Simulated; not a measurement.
Results of a calculation; reference values are marked as such.
All-electron atom: Lv in [Rn] 5f14 6d10 7s2 7p4 (a chosen configuration; the ground configuration is not known).

Level of theory: Dirac Kohn-Sham, PBE, spin-unpolarised, spherical densities, finite nucleus; open shells are shared between the two j in proportion to 2j + 1; Fermi nuclear charge, rms radius 6.12 fm (estimated from 0.836 A^(1/3) + 0.57 fm) (a radial shooting solver on a logarithmic mesh with Libxc functionals).

Energy parts (hartree):
total: -52239.2543
kinetic: 77911.0163
electron-nucleus: -147737.4839
Hartree: 18344.1370
exchange-correlation: -756.9237

Orbitals (lengths in bohr, moments of r in powers of bohr; <r^-3> diverges for s and p1/2; r(max) is where P^2 peaks; r(90%) holds 90 % of the orbital's charge):
| orbital | occ. | eigenvalue (hartree) | r(90%) | <r^-3> | r(max) | small-component weight |
|---|---|---|---|---|---|---|
| 1s1/2 | 2 | -7753.391 | 0.0176 | - | 0.004763 | 2.26e-01 |
| 2s1/2 | 2 | -1604.094 | 0.0610 | - | 0.03223 | 5.63e-02 |
| 2p1/2 | 2 | -1570.021 | 0.0509 | - | 0.02033 | 5.73e-02 |
| 2p3/2 | 4 | -1080.577 | 0.0699 | 85120 | 0.03314 | 4.19e-02 |
| 3s1/2 | 2 | -433.6633 | 0.149 | - | 0.09351 | 1.98e-02 |
| 3p1/2 | 2 | -415.5540 | 0.141 | - | 0.08446 | 2.00e-02 |
| 3p3/2 | 4 | -296.4654 | 0.176 | 23560 | 0.1091 | 1.54e-02 |
| 3d3/2 | 4 | -266.7197 | 0.155 | 4280 | 0.08220 | 1.53e-02 |
| 3d5/2 | 6 | -247.3722 | 0.164 | 2751 | 0.08808 | 1.44e-02 |
| 4s1/2 | 2 | -126.3418 | 0.309 | - | 0.2075 | 7.80e-03 |
| 4p1/2 | 2 | -117.1336 | 0.305 | - | 0.2012 | 7.76e-03 |
| 4p3/2 | 4 | -82.79760 | 0.368 | 7029 | 0.2460 | 5.99e-03 |
| 4d3/2 | 4 | -68.20529 | 0.363 | 1258 | 0.2320 | 5.75e-03 |
| 4d5/2 | 6 | -62.89531 | 0.379 | 777.0 | 0.2431 | 5.41e-03 |
| 4f5/2 | 6 | -43.80256 | 0.360 | 213.9 | 0.1977 | 5.05e-03 |
| 4f7/2 | 8 | -42.22197 | 0.367 | 192.1 | 0.2024 | 4.90e-03 |
| 5s1/2 | 2 | -34.15167 | 0.595 | - | 0.4117 | 3.02e-03 |
| 5p1/2 | 2 | -29.90558 | 0.606 | - | 0.4135 | 2.92e-03 |
| 5p3/2 | 4 | -19.82036 | 0.728 | 2060 | 0.4963 | 2.19e-03 |
| 5d3/2 | 4 | -13.56632 | 0.776 | 337.5 | 0.5098 | 1.95e-03 |
| 5d5/2 | 6 | -12.17781 | 0.811 | 204.0 | 0.5322 | 1.81e-03 |
| 5f5/2 | 6 | -4.71190 | 0.947 | 43.77 | 0.5619 | 1.38e-03 |
| 5f7/2 | 8 | -4.39855 | 0.969 | 38.68 | 0.5736 | 1.33e-03 |
| 6s1/2 | 2 | -6.91971 | 1.18 | - | 0.8033 | 9.58e-04 |
| 6p1/2 | 2 | -5.29701 | 1.26 | - | 0.8357 | 8.63e-04 |
| 6p3/2 | 4 | -2.99417 | 1.57 | 442.1 | 1.023 | 5.73e-04 |
| 6d3/2 | 4 | -1.06913 | 1.99 | 51.58 | 1.182 | 3.77e-04 |
| 6d5/2 | 6 | -0.86449 | 2.14 | 29.35 | 1.249 | 3.31e-04 |
| 7s1/2 | 2 | -0.77080 | 2.83 | - | 1.748 | 1.83e-04 |
| 7p1/2 | 1.33333 | -0.38495 | 3.45 | - | 1.982 | 1.26e-04 |
| 7p3/2 | 2.66667 | -0.14889 | 5.08 | 36.01 | 2.714 | 5.66e-05 |

The highest occupied level is 7p3/2 at -4.052 eV. The density falls to 0.001 e/bohr^3 at r = 4.94 bohr. The electron density at the nucleus is 5.052e+07 e/bohr^3. Summed over all electrons, <r^2> = 98.16 bohr^2, which gives a Langevin (diamagnetic) susceptibility term of -77.7 x 10^-6 cm^3/mol.

Run time: the run behind this took 0.2 s on one thread (processor not recorded).
